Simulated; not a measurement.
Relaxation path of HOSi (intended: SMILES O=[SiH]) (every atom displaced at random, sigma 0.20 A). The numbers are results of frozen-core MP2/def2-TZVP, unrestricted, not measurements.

SMILES: O=[SiH]
```xyz
3

O      1.4278    -0.3914     0.1711
Si     0.0419     0.5833    -0.0286
H     -1.4698    -0.1919    -0.1425
```
Charge 0, spin multiplicity 2.

Energy above the end point at the optimiser's evaluations (trial steps that it rejected included):

```
evaluation | kcal/mol
        1 | ############################## 49.67
        2 | #################### 32.39
        3 | ################## 29.20
        4 | ### 5.10
        5 | # 2.00
        6 |  0.36
        7 |  0.02
        8 |  0.00
        9 |  0.00
```

Distances along the way (Å):

```csv
evaluation,Si2–H3,O1–Si2
1,1.70,1.71
2,1.58,1.63
4,1.54,1.51
5,1.46,1.50
7,1.52,1.53
9,1.51,1.54
```

Outcome: the intended bonds are there; minimum (Cs). <S²> of the reference = 0.77.
